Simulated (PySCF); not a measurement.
C6H10, SMILES CC=C=CCC.

The structure is a stationary point at PBE0-D3(BJ)/def2-SVP. The structure was generated by enumeration; whether it is a known compound was not checked. The values are those of a single conformer.

Vertical ionisation energy (IE) and electron affinity (EA) in eV. Rows of orbital energies are one-electron estimates. Where ΔSCF, EOM or ADC give a negative EA the extra electron is unbound and the value depends on the basis.

```
level                                           IE    EA
--------------------------------------------  ----  ----
−ε(HOMO), −ε(LUMO), r2SCAN/def2-TZVP (PySCF)  6.09  0.18
−ε(HOMO), −ε(LUMO), PBE/def2-TZVP (PySCF)     5.90  0.46
```
